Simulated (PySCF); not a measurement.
Successive ionisation energies of one element at GMP2 (screened spin-orbit), starting from the ion with 46 electrons. Calculated with PySCF 2.14, two-component X2C-1e (Gaussian nucleus, no Breit or QED terms), each ion in its own even-tempered basis; GMP2 freezes the deep shells of the larger ions and drops the highest virtual spinors; eV.

2118.2, 2180.9, 2246.9, 2316.9, 2383.8, 2449.8, 2566.3, 2633.9, 2707.2, 2775.4, 3042.6, 3107.6

Task: Which element is it?

Result: Francium (Fr, Z = 87); the list starts at Fr⁴¹⁺. The hydrogenic estimate 13.606 eV × (q + 1)²/n² with q = 41 and n = 4 gives 1500.0 eV for the first entry, a lower bound because the other electrons screen the nucleus only in part.
